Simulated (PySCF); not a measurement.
One change to the structure, seen by NMR

Starting compound: SMILES C1=CC=CC([SiH2]OC)=C1, C7H10OSi.

$^{1}$H NMR (400 MHz, computed): δ 7.83 (d, 2H), 7.66 (m, 2H), 7.66 (m, 1H), 5.39 (s, 2H), 4.02 (s, 3H). $^{13}$C{$^{1}$H} NMR (computed): δ 139.3 (CH), 137.0 (C), 135.4 (CH), 132.9 (CH), 54.2 (CH3).

One averaged value for each set of equivalent atoms, a single conformation, relativity neglected, no solvent. Geometry: GFN2-xTB; PBE0/pcSseg-1 with gauge-including orbitals; PySCF 2.14.

Referencing at the same level of theory: $^{1}$H and $^{13}$C vs TMS. Splittings of carbon signals by F and P are missing where no couplings were computed. Where no couplings were computed, multiplicities follow the n + 1 count of equivalent neighbours, and m marks all less simple cases (inequivalent or close neighbours, rings, F or P nearby). Shifts are as computed. Against solution values, carbons near 30 ppm lie about +3 ppm off and those near 130 ppm about +5 ppm. Of 1309 compounds with measured shifts, 239 miss one by over three times the rms of a fit or turn the order of signals round; such compounds aren't used in these exercises.

Product 1. $^{1}$H NMR (400 MHz, computed): δ 9.05 (d, 1H), 8.01 (m, 1H), 7.90 (m, 1H), 7.34 (m, 1H), 5.19 (s, 2H), 4.02 (s, 3H). $^{13}$C{$^{1}$H} NMR (computed): δ 168.2 (C), 155.1 (CH), 139.9 (CH), 136.5 (CH), 128.0 (CH), 54.2 (CH3).

Product 2. $^{1}$H NMR (400 MHz, computed): δ 8.94 (d, 1H), 8.87 (s, 1H), 8.25 (d, 1H), 7.46 (m, 1H), 5.42 (s, 2H), 4.03 (s, 3H). $^{13}$C{$^{1}$H} NMR (computed): δ 159.8 (CH), 156.8 (CH), 147.9 (CH), 131.8 (C), 128.5 (CH), 54.4 (CH3).

Product 3. $^{1}$H NMR (400 MHz, computed): δ 7.74 (d, 2H), 7.55 (m, 2H), 7.55 (m, 1H), 5.14 (t, 2H), 4.71 (t, 2H), 3.71 (s, 3H). $^{13}$C{$^{1}$H} NMR (computed): δ 141.0 (CH), 135.5 (C), 134.5 (CH), 133.2 (CH), 56.1 (CH3).

Product 4. $^{1}$H NMR (400 MHz, computed): δ 7.89 (m, 2H), 7.73 (m, 1H), 7.67 (m, 2H), 5.34 (m, 1H), 4.17 (s, 3H). $^{13}$C{$^{1}$H} NMR (computed): δ 139.8 (CH), 137.4 (C), 136.8 (CH), 133.0 (CH), 53.2 (CH3).

Product 5. $^{1}$H NMR (400 MHz, computed): δ 7.99 (d, 1H), 7.70 (m, 1H), 7.62 (m, 1H), 7.54 (d, 1H), 5.75 (s, 2H), 5.59 (s, 2H). $^{13}$C{$^{1}$H} NMR (computed): δ 156.1 (C), 138.2 (CH), 137.9 (C), 135.5 (CH), 132.2 (CH), 126.2 (CH), 78.1 (CH2).

Problem. Each product comes from one edit: H on Si replaced by F (`CO[Si@H](F)c1ccccc1`); SiH2 inserted into a Si-C bond (`CO[SiH2][SiH2]c1ccccc1`); ring CH replaced by N (`CO[SiH2]c1ccccn1`); ring CH replaced by N (`CO[SiH2]c1cccnc1`); ring closed by a new C-C bond (`c1ccc2c(c1)CO[SiH2]2`). Which is which?

Solution. 
- Product 1: ring CH replaced by N, CO[SiH2]c1ccccn1. δC 139.9, 136.5, 128.0: aromatic CH; the aromatic region. δH 9.05: hydrogen on an aromatic CH next to a ring nitrogen; ring current plus the neighbouring ring nitrogen.
- Product 2: ring CH replaced by N, CO[SiH2]c1cccnc1. δC 131.8: substituted aromatic carbon. δH 8.94, 8.87: hydrogen on an aromatic CH next to a ring nitrogen; ring current plus the neighbouring ring nitrogen.
- Product 3: SiH2 inserted into a Si-C bond, CO[SiH2][SiH2]c1ccccc1. δH 7.74, 7.55, 7.55: hydrogen on an aromatic CH; it sits in the deshielding region of the aromatic ring current. δH 3.71: hydrogen on a methyl carbon bonded to O; its carbon carries O, hence the downfield position.
- Product 4: H on Si replaced by F, CO[Si@H](F)c1ccccc1. δC 53.2: methyl carbon bonded to O; the inductive effect lowers its shielding. δH 4.17: hydrogen on a methyl carbon bonded to O; its carbon carries O, which withdraws density.
- Product 5: ring closed by a new C-C bond, c1ccc2c(c1)CO[SiH2]2. δC 78.1: sp3 CH2 bonded to O, on an aromatic ring; pulled downfield by the heteroatom. δH 5.59: hydrogen on an sp3 CH2 bonded to O, on an aromatic ring; its carbon carries O, which withdraws density.

Timing: 6 timed runs behind this (PBE0/pcSseg-1 NMR shielding; inputs of 17 to 22 atoms) took 74 s to 1.7 min of wall time each (median 83 s), on one thread of Arm Neoverse N1. The hosts were shared with other jobs, which can slow a run.
